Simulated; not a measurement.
Which is lower?

Two relaxed structures of CH₄BClSi, singlet (PBE0-D4/def2-TZVP; forces vanish, vibrations not checked).

A:

```xyz
8
angstrom
B -0.3496 1.9152 -0.2266
C 0.1533 0.7693 0.6124
Si -0.1677 -0.8514 0.1734
Cl -1.2171 -1.4114 -1.4567
H -0.9868 1.7089 -1.2219
H 0.7343 0.9102 1.5217
H -0.1230 3.0507 0.0842
H 0.2578 -2.0695 0.8938
```

B:

```xyz
8
angstrom
B -0.5188 1.5147 -0.3178
C 0.2792 0.7903 0.5334
Si 0.2629 -0.9879 0.1114
Cl -0.9894 -1.2050 -1.5304
H -1.2088 2.1050 -1.0618
H 0.8732 1.1435 1.3682
H 1.5908 -1.5136 -0.2906
H -0.2892 -1.8471 1.1876
```

Program: an electronic-structure code. Basis: def2-TZVPP. Cores are frozen in the correlated methods. B3LYP uses VWN-RPA correlation.

(1) Which structure is lower at CCSD(T), and by how much? (An estimate is asked for; the value comes from the calculation.)

No T1 diagnostic of these runs exceeds 0.013.

Answers

(1) Computed: B, by 3.64 kcal/mol (electronic energy, against the other). By their contacts, A is CH₄BClSi ([BH2][CH][SiH][Cl]) and B is CH₄BClSi ([BH][CH][SiH2][Cl]).

All methods give the same order:

```json
{"method": "PBE-D4", "E(B) − E(A) (kcal/mol)": "-0.81"}
{"method": "r2SCAN-D4", "E(B) − E(A) (kcal/mol)": "-2.86"}
{"method": "PBE0-D4", "E(B) − E(A) (kcal/mol)": "-2.50"}
{"method": "B3LYP-D4", "E(B) − E(A) (kcal/mol)": "-2.37"}
{"method": "wB97M-V", "E(B) − E(A) (kcal/mol)": "-4.39"}
{"method": "HF", "E(B) − E(A) (kcal/mol)": "-7.10"}
{"method": "MP2", "E(B) − E(A) (kcal/mol)": "-3.14"}
{"method": "CCSD", "E(B) − E(A) (kcal/mol)": "-4.40"}
{"method": "CCSD(T)", "E(B) − E(A) (kcal/mol)": "-3.64"}
```

Labels in which every atom is bracketed show which atoms are joined, not bond orders.

For scale, one of the runs: CCSD(T)/def2-TZVPP, 202 basis functions, launched by `dft run in.yaml --threads 2 --pin off --events-out ev --progress --plain --max-ram 4352MiB`. Time: 60 s of wall clock on 2 CPU threads of an Arm Neoverse V1; the host was shared. Peak host memory: 2.4 GiB.
